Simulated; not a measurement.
Ionisation of the radium ion Ra+, [Rn] 7s1, to [Rn] as the strength of local exchange is varied. Calculated with a radial shooting solver on a logarithmic mesh with Libxc functionals: Dirac Kohn-Sham, Slater X-alpha exchange (alpha = 2/3 is LDA exchange), no correlation, spin-unpolarised, spherical densities, finite nucleus; Fermi nuclear charge, rms radius 5.7211 fm.

alpha  E(Ra+) (hartree)  exchange (hartree)  IE (eV)  -e of the level emptied (eV)  <r> of it (bohr)
0.667       -25016.6401           -419.3169    9.488                 7.089 (7s1/2)             4.364
0.698       -25036.1362           -439.1452    9.645                 7.243 (7s1/2)             4.328
0.874       -25147.1093           -552.2901   10.557                 8.150 (7s1/2)             4.133
0.94        -25188.8496           -594.9699   10.909                 8.502 (7s1/2)             4.065
0.95        -25195.1799           -601.4485   10.963                 8.556 (7s1/2)             4.055
0.999       -25226.2208           -633.2387   11.228                 8.823 (7s1/2)             4.006

NIST Atomic Spectra Database: 10.147 eV (measured). The Delta-SCF value meets it near alpha = 0.79. Spin polarisation and multiplet splitting are left out, so open shells lie too high by an amount that depends on their filling.

Beside tabulated values, note that spin-unpolarised runs miss the spin-polarisation part of the exchange energy of open shells.

Timing: 12 timed runs behind this took 0.33 to 0.51 s of wall time each (median 0.36 s), on one thread (processor not recorded).
